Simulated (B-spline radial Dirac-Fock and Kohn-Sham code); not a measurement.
# Atomic californium: differential elastic cross section for electrons at 200 eV

The computed values come from a radial finite-basis atomic code: relativistic (Dirac) partial waves in the static field of the Dirac-Fock atom with Furness-McCarthy exchange, without polarisation or absorption potentials. Below a few hundred eV the neglected polarisation potential matters, most of all at small angles.

The run's input, task.json:

```json
{"items": [{
  "Z": 98,
  "q": 0,
  "cfg": [[1, 0, 2], [2, 0, 2], [2, 1, 6], [3, 0, 2], [3, 1, 6], [3, 2, 10], [4, 0, 2], [4, 1, 6], [4, 2, 10], [4, 3, 14], [5, 0, 2], [5, 1, 6], [5, 2, 10], [5, 3, 10], [6, 0, 2], [6, 1, 6], [7, 0, 2]],
  "A": 251,
  "rrms": 5.8435,
  "do": "elastic",
  "energies": [[200, 0]],
  "theta": [0, 1, 2, 3, 5, 7, 10, 15, 20, 25, 30, 40, 50, 60, 70, 80, 90, 100, 110, 120, 130, 140, 150, 160, 170, 180]
}]}
```

Command: `python xray2_run.py task.json out`

```csv
θ (°),dσ/dΩ (a₀²/sr),Sherman function
0,127,0.000
1,124,0.000
2,118,-0.001
3,108,-0.001
5,81.4,-0.003
7,54.4,-0.005
10,24.7,-0.014
15,5.61,-0.059
20,3.15,-0.060
25,3.43,0.003
30,3.21,0.059
40,1.36,0.225
50,0.403,0.282
60,0.598,-0.239
70,0.765,-0.311
80,0.861,-0.169
90,0.947,0.009
100,0.615,0.146
110,0.120,0.509
120,0.222,-0.108
130,0.702,-0.119
140,0.612,-0.131
150,0.132,-0.256
160,0.561,0.017
170,2.05,0.009
180,2.93,0.000
```

Question: What integrated cross sections go with this distribution?

Answer: The total elastic cross section is 17.6 a₀², the first transport cross section 7.74 a₀² and the second, weighted with (3/2) sin²θ, 8.79 a₀². The mean deflection is ⟨1 − cos θ⟩ = 0.439, and 18 % of the collisions scatter beyond 90°.

On this grid of angles the cross section has minima near 20°, 50°, 110°, 150°, from interference among the few low partial waves with large phase shifts.
